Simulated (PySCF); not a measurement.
## Distorted geometries of ThOS

ThOS (singlet). PySCF 2.14.0, RKS TPSS, Th Stuttgart RSC 1997 with ECP60, O def2-SVP, S def2-SVP; non-relativistic Hamiltonian with scalar-relativistic core potentials where named; density fitting; no spin-orbit coupling. Relaxed geometry:

```xyz
3

Th    0.0573    0.6375    0.2405
O    -0.0519   -0.5778    1.6678
S    -0.0334   -0.3723   -1.9963
```

Task: Order these distorted geometries by energy above the relaxed one, lowest first.
A.
```xyz
3

Th    0.0438    0.6178    0.2491
O    -0.0558   -0.5908    1.7486
S    -0.0161   -0.3395   -2.0856
```
B.
```xyz
3

Th   -0.0094    0.3958    0.1190
O    -0.0997   -0.5375    1.8824
S     0.0810   -0.1707   -2.0893
```
C.
```xyz
3

Th    0.0352    0.6354    0.2450
O    -0.0791   -0.5743    1.7017
S     0.0159   -0.3736   -2.0347
```

Result: C (0.02 eV), A (0.09 eV), B (0.73 eV).

Task: Which forces (eV/Å) act in the one that lies 0.02 eV up?

Result: 
```
Th  -0.05 -0.74 -0.02
O    0.05  0.49 -0.58
S    0.00  0.25  0.60
```
Forces carry noise of the integration grid, about 0.01 to 0.03 eV/Å.

No frequency check is given that shows the relaxed geometry to be a minimum.

Cost: 4 timed runs behind this (inputs of 3 atoms) took 12 s to 2.3 min of wall time each, on 2 threads of Intel Xeon Platinum 8259CL (Skylake/Cascade Lake). The hosts were shared, so the times are rough.
